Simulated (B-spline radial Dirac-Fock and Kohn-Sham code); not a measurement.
Form factor and incoherent scattering function of At⁷⁺

System: astatine as At⁷⁺, [Xe] 4f14 5d10, inside a Watson sphere of charge -7 and radius 2.4 Å (a model of the Madelung potential; inside it an electron's potential energy is raised by 42.0 eV).

Input of the calculation (task.json; shells as n, l, electrons):

```json
{"items": [{
  "Z": 85,
  "q": 7,
  "cfg": [[1, 0, 2], [2, 0, 2], [2, 1, 6], [3, 0, 2], [3, 1, 6], [3, 2, 10], [4, 0, 2], [4, 1, 6], [4, 2, 10], [4, 3, 14], [5, 0, 2], [5, 1, 6], [5, 2, 10]],
  "A": 210,
  "rrms": 5.5391,
  "watson": [-7, 2.4],
  "do": ["scatter"],
  "s": [0.0, 0.08, 0.09, 0.12, 0.14, 0.18, 0.22, 0.27, 0.33, 0.4, 0.49, 0.6, 0.74, 0.91, 1.12, 1.37, 1.69, 2.07, 2.54, 3.13, 3.84, 4.71, 5.79],
  "pz": [0, 0.1, 0.14, 0.19, 0.25, 0.35, 0.48, 0.65, 0.89, 1.2, 1.7, 2.3, 3.1, 4.2, 5.8, 7.9, 11.0, 15.0, 20.0, 27.0, 37.0],
  "hv_scatter": [2000, 10000, 17479.3, 30000, 50000, 100000, 200000, 1000000]
}]}
```

Run with: `python xray_run.py task.json out`

Method: relativistic Hartree-Fock (Dirac-Fock) wave functions, averaged over the configuration. Computed with a radial B-spline solver. f₀ is the Fourier transform of the spherical electron density, S the Waller-Hartree incoherent function, and s = sin θ/λ.

```tsv
s (Å⁻¹)	f₀	S
0	78.000	0.000
0.08	76.768	1.110
0.09	76.449	1.388
0.12	75.293	2.367
0.14	74.372	3.116
0.18	72.221	4.768
0.22	69.747	6.522
0.27	66.363	8.730
0.33	62.132	11.299
0.4	57.297	14.175
0.49	51.646	17.763
0.6	45.854	21.997
0.74	40.034	26.912
0.91	34.462	31.862
1.12	28.826	36.653
1.37	23.459	41.310
1.69	18.699	46.418
2.07	15.446	51.595
2.54	13.051	56.691
3.13	10.556	61.180
3.84	7.967	64.782
4.71	5.958	67.831
5.79	4.784	70.458
```

f₀ starts at the number of electrons, 78, and has fallen to half at s ≈ 0.77 Å⁻¹. The sum of ⟨r²⟩ over the electrons is 26.63 bohr².
